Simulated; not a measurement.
The dubnium ion Db12+, 93 electrons, occupied as [Rn] 5f7 (the NIST ground configuration). All-electron calculation, non-relativistic Kohn-Sham, r2SCAN, spin-polarised, spherical densities, point nucleus; open shells are filled with parallel spins first (spin-orbit coupling, left out, can overturn this in heavy ions); meta-GGA in the generalised Kohn-Sham scheme; relativity is left out, which matters for an element this heavy. Program: a radial shooting solver on a logarithmic mesh with Libxc functionals.

Normalised radial functions P(r) = r R(r), r in bohr:

```
   r/bohr * 5d down, o 5f up (the largest magnitude, 1.47, reaches the edge; | marks zero, & curves that meet)
 0.001124                             &
 0.001298                             &
 0.001499                             &
 0.001717                             &
 0.001983                             &
  0.00229                             &
 0.002645                             &
 0.003055                             &
 0.003528                             &
 0.004042                             &
 0.004668                             &
  0.00539                             &
 0.006225                             &
  0.00719                             &
 0.008303                             &
 0.009513                             &
  0.01099                             &
  0.01269                             o*
  0.01465                             o*
  0.01692                             o*
  0.01939                             o *
  0.02239                             o *
  0.02586                             o  *
  0.02986                             o   *
  0.03449                             o    *
  0.03983                             |o    *
  0.04563                             |o      *
   0.0527                             | o      *
  0.06086                             | o        *
  0.07029                             |  o       *
  0.08118                             |    o     *
  0.09375                             |      o  *
   0.1074                             |      *o
    0.124                             |  *      o
   0.1433                           * |           o
   0.1654                     *       |            o
   0.1911                *            |             o
   0.2189             *               |            o
   0.2528              *              |         o
    0.292                   *         |    o
   0.3372                          * o|
   0.3894                     o       |      *
   0.4497              o              |                *
   0.5152         o                   |                       *
    0.595      o                      |                          *
   0.6872     o                       |                         *
   0.7936       o                     |                     *
   0.9166          o                  |               *
    1.059               o             |         *
    1.213                   o         |     *
    1.401                       o     |  *
    1.617                          o  |*
    1.868                           o *
    2.157                            o*
    2.491                             &
    2.854                             &
    3.297                             &
    3.807                             &
```

5d down: eigenvalue -413.81 eV, 2 radial nodes at r = 0.134, 0.350 bohr, <r> = 0.657 bohr, 90 % of the charge inside 0.941 bohr. 5f up: eigenvalue -262.17 eV, 1 radial node at r = 0.330 bohr, <r> = 0.744 bohr, 90 % of the charge inside 1.10 bohr.

The calculation behind this took 0.2 s on one thread (processor not recorded).
